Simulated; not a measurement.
Values are calculated unless marked as measured or tabulated.
Species: Ra XLIX. Configuration: [Kr] 4d4. Level of theory: scalar-relativistic Kohn-Sham, PBE, spin-polarised, spherical densities, finite nucleus; open shells are filled with parallel spins first (spin-orbit coupling, left out, can overturn this in heavy ions); Fermi nuclear charge, rms radius 5.7211 fm (a radial shooting solver on a logarithmic mesh with Libxc functionals). Some entries of the table are withheld. Estimate them.

| orbital | occ. | eigenvalue (eV) | r(max) (bohr) |
|---|---|---|---|
| 1s up | 1 | -106512.4 | 0.008785 |
| 1s down | 1 | -106512.3 | 0.008785 |
| 2s up | 1 | -21530.61 | 0.05166 |
| 2s down | 1 | -21524.86 | 0.05165 |
| 2p up | 3 | -18527.77 | 0.04363 |
| 2p down | 3 | -18522.91 | 0.04363 |
| 3s up | 1 | -7069.661 | 0.1452 |
| 3s down | 1 | -7066.793 | 0.1452 |
| 3p up | 3 | -6220.782 | 0.1466 |
| 3p down | 3 | -6217.565 | 0.1466 |
| 3d up | 5 | -5452.407 | 0.1193 |
| 3d down | 5 | -5447.549 | 0.1194 |
| 4s up | 1 | -3226.643 | 0.3106 |
| 4s down | 1 | -3212.175 | 0.3105 |
| 4p up | 3 | -2916.400 | 0.3244 |
| 4p down | 3 | -2902.204 | 0.3244 |
| 4d up | 4 | -2612.098 | (1) |
| 4d down | 0 | -2597.882 | (2) |

Answer. 
(1) 4d up r(max) (bohr): 0.3188
(2) 4d down r(max) (bohr): 0.3188

Cost: the calculation behind this took 0.19 s (wall time) on one thread (processor not recorded).
